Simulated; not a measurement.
## Molecular dynamics of CH$_{7}$BO$_{4}$

Input:

```yaml
crystal:
  periodic: [false, false, false]
  atoms:
    - { symbol: B, position_ang: [-0.9054, -0.2027, 0.2999] }
    - { symbol: O, position_ang: [-1.214, 1.3173, -0.5108] }
    - { symbol: O, position_ang: [-0.9099, -1.209, -0.6206] }
    - { symbol: O, position_ang: [-1.5486, -0.3075, 1.486] }
    - { symbol: H, position_ang: [0.009, 1.328, -0.1437] }
    - { symbol: O, position_ang: [0.7002, 0.4681, 0.4998] }
    - { symbol: C, position_ang: [1.7684, -0.1298, -0.1939] }
    - { symbol: H, position_ang: [-1.2408, 1.1243, -1.4474] }
    - { symbol: H, position_ang: [-1.3649, -1.9884, -0.3071] }
    - { symbol: H, position_ang: [-1.4652, 0.4597, 2.046] }
    - { symbol: H, position_ang: [2.5652, -0.3461, 0.5221] }
    - { symbol: H, position_ang: [1.4488, -1.06, -0.6701] }
    - { symbol: H, position_ang: [2.1573, 0.5461, -0.9601] }
magnetization:
  spin_polarized: true
basis:
  gaussian: { orbitals: STO-3G }
hamiltonian:
  xc: b3lyp
  dispersion: d4
md:
  timestep: 0.5
  n_steps: 150
  ensemble: nve
  temperature: 1000.0
  initial_velocities: maxwell_boltzmann
  seed: 230613
```

Run as:

```bash
$ dft run input.yaml --threads 1 --pin off --max-ram 2048MiB --backend cpu --events-out ev --progress --plain --runs-dir out
```

It starts from a rough guess of a transition structure, not a stationary point.

Output, in part (step lines, the closing report, with atoms numbered from 0):

```
md step     0: t =     0.00 fs  T =  1000.0 K  F+E_penalty+E_count = -9882.03543947 eV  E_kin = 1.421860 eV  conserved = -9880.61357949 eV  (25 SCF iters)
[... lines left out ...]
Total energy: -9881.36909758 eV, -363.1336165034 hartree
Atom 0 at    -1.037436    -0.036062     0.168097 Å, force    -0.051131    -1.390604    -0.012865 eV/Å
Atom 1 at    -1.289740     1.235640    -0.512887 Å, force     1.289751    -0.726776    -2.025771 eV/Å
Atom 2 at    -0.799279    -1.322427    -0.591430 Å, force    -1.775582     2.030530     3.590415 eV/Å
Atom 3 at    -1.587437    -0.292929     1.542882 Å, force     0.411215     3.539724    -1.718352 eV/Å
Atom 4 at     0.544146     1.346426     0.159218 Å, force    -0.451330     2.526211    -1.237832 eV/Å
Atom 5 at     0.768690     0.531265     0.661811 Å, force     2.479688    -4.031202    -0.618747 eV/Å
Atom 6 at     1.765872    -0.162644    -0.378113 Å, force    -0.497842     3.267222    -0.251054 eV/Å
Atom 7 at    -0.947480     1.176132    -1.565151 Å, force    -1.104323    -0.382377     3.196650 eV/Å
Atom 8 at    -1.241111    -1.841222     0.228116 Å, force     0.969132    -0.486397    -1.791339 eV/Å
Atom 9 at    -1.740477     0.721925     1.936424 Å, force     0.291539    -2.720555    -0.962319 eV/Å
Atom 10 at     1.815928    -1.251304    -0.244957 Å, force     0.020389    -0.142184     0.646464 eV/Å
Atom 11 at     1.260777     0.020248    -1.384824 Å, force     0.894358    -0.274253     0.825885 eV/Å
Atom 12 at     2.839433     0.358297    -0.384768 Å, force    -2.475864    -1.209339     0.358866 eV/Å
Dipole moment:     0.507122     0.305171    -0.240731 e Å
```

The steps, from the saved trajectory:

| time (fs) | T (K) | potential energy less start (eV) | conserved less start (meV/atom) |
| --- | --- | --- | --- |
| 0.0 | 1000 | 0.000 | 0.00 |
| 2.5 | 943 | 0.085 | 0.30 |
| 5.0 | 968 | 0.050 | 0.37 |
| 7.5 | 957 | 0.065 | 0.26 |
| 10.0 | 1026 | -0.041 | -0.32 |
| 12.5 | 541 | 0.661 | 0.64 |
| 15.0 | 756 | 0.347 | 0.00 |
| 17.5 | 783 | 0.317 | 0.66 |
| 20.0 | 1121 | -0.174 | -0.16 |
| 22.5 | 864 | 0.201 | 0.56 |
| 25.0 | 1016 | -0.024 | -0.16 |
| 27.5 | 870 | 0.185 | 0.07 |
| 30.0 | 683 | 0.456 | 0.36 |
| 32.5 | 739 | 0.373 | 0.16 |
| 35.0 | 601 | 0.575 | 0.61 |
| 37.5 | 1009 | -0.018 | -0.38 |
| 40.0 | 696 | 0.441 | 0.65 |
| 42.5 | 1065 | -0.097 | -0.33 |
| 45.0 | 783 | 0.315 | 0.50 |
| 47.5 | 830 | 0.243 | 0.10 |
| 50.0 | 717 | 0.409 | 0.51 |
| 52.5 | 1028 | -0.041 | -0.04 |
| 55.0 | 1068 | -0.097 | -0.05 |
| 57.5 | 774 | 0.328 | 0.43 |
| 60.0 | 743 | 0.367 | 0.06 |
| 62.5 | 653 | 0.499 | 0.44 |
| 65.0 | 848 | 0.217 | 0.01 |
| 67.5 | 777 | 0.323 | 0.45 |
| 70.0 | 953 | 0.065 | -0.11 |
| 72.5 | 821 | 0.255 | 0.09 |
| 75.0 | 537 | 0.667 | 0.59 |

All steps were run. The conserved energy stayed within 0.86 meV per atom of its start (net change 0.59 meV per atom), so the integration is sound. A run of 0.075 ps of so small a system gives no equilibrium averages. The orbitals stay closed-shell, which can raise the energy where a bond breaks towards radicals; this wasn't checked here. Limits of this set-up: minimal basis.

The step under study would form B1–O6, O2–H5 and break B1–O2, H5–O6. These pairs go: B1–O6 1.75 → 1.96 Å, O2–H5 1.28 → 1.96 Å, B1–O2 1.75 → 1.46 Å, H5–O6 1.28 → 0.98 Å. In the last frame they stand as before the step (other bonds may differ from the relaxed reactants and products). These pairs come and go: their bonding changes 6 times, last at 51 of 75 fs, so the outcome isn't settled. It ends as BH3O3 + CH4O. Pairs count as bonded within 1.25 times the sum of covalent radii (0.12 Å more for H–H).

Last frame:

```xyz
13
Properties=species:S:1:pos:R:3
B -1.037 -0.036 0.168
O -1.290 1.236 -0.513
O -0.799 -1.322 -0.591
O -1.587 -0.293 1.543
H 0.544 1.346 0.159
O 0.769 0.531 0.662
C 1.766 -0.163 -0.378
H -0.948 1.176 -1.565
H -1.241 -1.841 0.228
H -1.740 0.722 1.936
H 1.816 -1.251 -0.245
H 1.261 0.020 -1.385
H 2.839 0.358 -0.385
```

Time of the run: 7.5 min on 1 thread of Intel(R) Xeon(R) Platinum 8488C (Sapphire Rapids), with other jobs on the host, peak memory 0.17 GiB.
